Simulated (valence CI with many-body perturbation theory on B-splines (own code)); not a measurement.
## Bk LXIV: electric-dipole lines

Computed by configuration interaction combined with many-body perturbation theory (CI+MBPT): six valence electrons over a frozen Dirac-Fock core [Ar] 3d10, radial functions for each j: 9 s, 9 p, 8 d, 6 f, 3 g, 1 h, with the one-electron correlation potential Σ1, the two-electron term Σ2, the three-electron term Σ3, Breit, model QED; selected CI, second order for the rest, scaled by the run's own slope (own B-spline code, finite nucleus).

No measured spectrum was set against this ion. As an estimate, large intervals hold to a few tenths of a per cent, small ones and those within an open d or f shell to about a per cent. Among the levels kept, up to 690 cm⁻¹ of a level comes from second order outside the variational space, and about a tenth of that is noise between levels of different J, which matters for small intervals.

Lines 1 to 50 of 184 in falling wavelength, among levels below 51.458 Ry, chosen from the strongest by gf and those to the six lowest levels. Wavelengths and rates use the calculated energies. Electric multipoles are in the length gauge with retardation, E1 and E2 with the static RPA response of the core. Weak lines are less certain than strong ones. Lines between different terms over intervals too small for the method are left out, as are lines whose strength nearly cancels. The highest levels of a list are the least certain.

Levels are named by their leading jj configuration (3d3/2^4 stands for four electrons in 3d with j = 3/2), which in mixed levels can hold well under half, so a name can repeat and another be missing. Letters in brackets count levels of one name in rising energy.

```
λ vac (Å)                               Upper                               Lower   A (s⁻¹)  S (a.u.) with core polarisation  S without
     2035      (4s^2 4p1/2^2 4p3/2 4f5/2) J=2            (4s 4p1/2^2 4p3/2^3) J=1  8.31e+03                         1.73e-04   1.81e-04
     1435      (4s^2 4p1/2^2 4p3/2 4f5/2) J=1            (4s 4p1/2^2 4p3/2^3) J=1  9.73e+03                         4.26e-05   4.45e-05
    744.6  (4s^2 4p1/2 4p3/2^2 4d3/2) J=3 [a]      (4s^2 4p1/2^2 4p3/2 4f7/2) J=4  6.36e+03                         9.07e-06   9.46e-06
    695.3  (4s^2 4p1/2 4p3/2^2 4d3/2) J=3 [a]      (4s^2 4p1/2^2 4p3/2 4f7/2) J=3  2.40e+04                         2.79e-05   2.94e-05
    636.6            (4s 4p1/2^2 4p3/2^3) J=1      (4s^2 4p1/2^2 4d3/2 4d5/2) J=2  2.24e+04                         8.57e-06   8.95e-06
    634.5      (4s^2 4p1/2^2 4p3/2 4f5/2) J=3            (4s 4p1/2^2 4p3/2^3) J=2  2.08e+04                         1.83e-05   1.91e-05
    594.4  (4s^2 4p1/2 4p3/2^2 4d3/2) J=2 [b]      (4s^2 4p1/2^2 4p3/2 4f7/2) J=2  4.21e+04                         2.18e-05   2.30e-05
    505.5      (4s^2 4p1/2^2 4p3/2 4f5/2) J=2            (4s 4p1/2^2 4p3/2^3) J=2  2.52e+05                         8.05e-05   8.46e-05
    458.0      (4s^2 4p1/2^2 4p3/2 4f5/2) J=1            (4s 4p1/2^2 4p3/2^3) J=2  8.92e+04                         1.27e-05   1.34e-05
    447.4          (4s^2 4p1/2^2 4d5/2^2) J=4  (4s^2 4p1/2 4p3/2^2 4d3/2) J=3 [a]  1.68e+04                         6.69e-06   6.99e-06
    361.8  (4s^2 4p1/2 4p3/2^2 4d3/2) J=2 [a]      (4s^2 4p1/2^2 4p3/2 4f5/2) J=1  5.60e+05                         6.54e-05   6.85e-05
    359.1  (4s^2 4p1/2 4p3/2^2 4d3/2) J=1 [a]      (4s^2 4p1/2^2 4p3/2 4f5/2) J=1  9.15e+04                         6.27e-06   6.50e-06
    348.4  (4s^2 4p1/2 4p3/2^2 4d3/2) J=3 [a]      (4s^2 4p1/2^2 4p3/2 4f5/2) J=4  5.00e+04                         7.31e-06   7.80e-06
    336.8  (4s^2 4p1/2 4p3/2^2 4d3/2) J=2 [a]      (4s^2 4p1/2^2 4p3/2 4f5/2) J=2  4.38e+04                         4.13e-06   4.22e-06
    334.5  (4s^2 4p1/2 4p3/2^2 4d3/2) J=1 [a]      (4s^2 4p1/2^2 4p3/2 4f5/2) J=2  1.66e+05                         9.19e-06   9.61e-06
    304.5      (4s^2 4p1/2 4p3/2^2 4d3/2) J=4      (4s^2 4p1/2^2 4p3/2 4f5/2) J=4  3.76e+06                         4.71e-04   4.94e-04
    297.2      (4s^2 4p1/2^2 4p3/2 4f7/2) J=2            (4s 4p1/2^2 4p3/2^3) J=1  2.17e+05                         1.41e-05   1.48e-05
    296.6  (4s^2 4p1/2 4p3/2^2 4d3/2) J=2 [a]      (4s^2 4p1/2^2 4p3/2 4f5/2) J=3  8.51e+04                         5.48e-06   5.66e-06
    291.1  (4s^2 4p1/2 4p3/2^2 4d3/2) J=3 [a]      (4s^2 4p1/2^2 4p3/2 4f5/2) J=2  4.20e+06                         3.58e-04   3.76e-04
    260.6  (4s^2 4p1/2 4p3/2^2 4d3/2) J=3 [a]      (4s^2 4p1/2^2 4p3/2 4f5/2) J=3  7.99e+05                         4.88e-05   5.17e-05
    251.5      (4s^2 4p1/2^2 4p3/2 4f7/2) J=3            (4s 4p1/2^2 4p3/2^3) J=2  1.74e+06                         9.59e-05   1.01e-04
    235.2      (4s^2 4p1/2 4p3/2^2 4d3/2) J=4      (4s^2 4p1/2^2 4p3/2 4f5/2) J=3  1.39e+07                         8.05e-04   8.47e-04
    229.9  (4s^2 4p1/2 4p3/2^2 4d3/2) J=2 [b]      (4s^2 4p1/2^2 4p3/2 4f5/2) J=1  6.30e+06                         1.89e-04   1.98e-04
    219.5  (4s^2 4p1/2 4p3/2^2 4d3/2) J=2 [b]      (4s^2 4p1/2^2 4p3/2 4f5/2) J=2  5.34e+06                         1.39e-04   1.46e-04
    211.5  (4s^2 4p1/2 4p3/2^2 4d3/2) J=1 [a]      (4s^2 4p1/2^2 4d3/2 4d5/2) J=1  6.84e+05                         9.58e-06   1.02e-05
    207.8      (4s^2 4p1/2 4p3/2^2 4d3/2) J=0      (4s^2 4p1/2^2 4d3/2 4d5/2) J=1  1.15e+06                         5.08e-06   5.39e-06
    206.1      (4s^2 4p1/2^2 4p3/2 4f7/2) J=2            (4s 4p1/2^2 4p3/2^3) J=2  4.75e+05                         1.03e-05   1.08e-05
    201.7  (4s^2 4p1/2 4p3/2^2 4d3/2) J=2 [b]      (4s^2 4p1/2^2 4p3/2 4f5/2) J=3  7.46e+05                         1.51e-05   1.58e-05
    201.5  (4s^2 4p1/2 4p3/2^2 4d3/2) J=3 [b]      (4s^2 4p1/2^2 4p3/2 4f5/2) J=4  2.45e+06                         6.94e-05   7.32e-05
    198.7  (4s^2 4p1/2 4p3/2^2 4d3/2) J=2 [a]      (4s^2 4p1/2^2 4d3/2 4d5/2) J=2  8.68e+05                         1.68e-05   1.78e-05
    197.9  (4s^2 4p1/2 4p3/2^2 4d3/2) J=1 [a]      (4s^2 4p1/2^2 4d3/2 4d5/2) J=2  7.26e+05                         8.33e-06   8.82e-06
    195.5            (4s^2 4p1/2 4p3/2^3) J=2      (4s^2 4p1/2^2 4p3/2 4d5/2) J=1  1.08e+06                         1.98e-05   2.10e-05
    181.9  (4s^2 4p1/2 4p3/2^2 4d3/2) J=3 [a]      (4s^2 4p1/2^2 4d3/2 4d5/2) J=2  2.84e+05                         5.90e-06   6.17e-06
    181.0  (4s^2 4p1/2 4p3/2^2 4d3/2) J=2 [a]      (4s^2 4p1/2^2 4d3/2 4d5/2) J=3  1.46e+05                         2.13e-06   2.26e-06
    181.0  (4s^2 4p1/2 4p3/2^2 4d3/2) J=2 [c]      (4s^2 4p1/2^2 4p3/2 4f5/2) J=1  4.19e+06                         6.13e-05   6.45e-05
    180.9  (4s^2 4p1/2 4p3/2^2 4d3/2) J=3 [b]      (4s^2 4p1/2^2 4p3/2 4f5/2) J=2  1.31e+06                         2.68e-05   2.84e-05
    178.7            (4s^2 4p1/2 4p3/2^3) J=2      (4s^2 4p1/2^2 4p3/2 4d5/2) J=3  2.81e+05                         3.96e-06   4.17e-06
    174.5  (4s^2 4p1/2 4p3/2^2 4d3/2) J=2 [c]      (4s^2 4p1/2^2 4p3/2 4f5/2) J=2  1.02e+06                         1.33e-05   1.41e-05
    174.5  (4s^2 4p1/2 4p3/2^2 4d3/2) J=1 [b]      (4s^2 4p1/2^2 4p3/2 4f5/2) J=1  1.84e+06                         1.45e-05   1.53e-05
    168.6  (4s^2 4p1/2 4p3/2^2 4d3/2) J=3 [b]      (4s^2 4p1/2^2 4p3/2 4f5/2) J=3  3.37e+06                         5.59e-05   5.91e-05
    168.4  (4s^2 4p1/2 4p3/2^2 4d3/2) J=1 [b]      (4s^2 4p1/2^2 4p3/2 4f5/2) J=2  8.63e+05                         6.11e-06   6.39e-06
    166.9  (4s^2 4p1/2 4p3/2^2 4d3/2) J=3 [a]      (4s^2 4p1/2^2 4d3/2 4d5/2) J=3  4.99e+05                         8.01e-06   8.50e-06
    163.0  (4s^2 4p1/2 4p3/2^2 4d3/2) J=2 [c]      (4s^2 4p1/2^2 4p3/2 4f5/2) J=3  2.76e+05                         2.95e-06   3.15e-06
    159.1            (4s^2 4p1/2 4p3/2^3) J=1      (4s^2 4p1/2^2 4p3/2 4d5/2) J=2  3.56e+06                         2.12e-05   2.26e-05
    157.5          (4s^2 4p1/2^2 4d5/2^2) J=2            (4s 4p1/2^2 4p3/2^3) J=1  2.25e+05                         2.17e-06   2.29e-06
    156.1      (4s^2 4p1/2 4p3/2^2 4d3/2) J=4      (4s^2 4p1/2^2 4d3/2 4d5/2) J=3  6.49e+05                         1.10e-05   1.15e-05
    153.0  (4s^2 4p1/2 4p3/2^2 4d3/2) J=1 [c]      (4s^2 4p1/2^2 4p3/2 4f5/2) J=1  1.39e+06                         7.35e-06   7.82e-06
    148.4  (4s^2 4p1/2 4p3/2^2 4d3/2) J=1 [c]      (4s^2 4p1/2^2 4p3/2 4f5/2) J=2  7.69e+06                         3.72e-05   3.92e-05
    147.5            (4s^2 4p1/2 4p3/2^3) J=2      (4s^2 4p1/2^2 4p3/2 4d5/2) J=2  6.81e+06                         5.40e-05   5.72e-05
    133.9  (4s^2 4p1/2 4p3/2^2 4d3/2) J=2 [c]      (4s^2 4p1/2^2 4d3/2 4d5/2) J=1  6.36e+05                         3.76e-06   3.98e-06
```

Cost: the calculation behind this took 12 min on one thread of Intel Xeon at 2.3 GHz. The host was shared, so the time is rough.
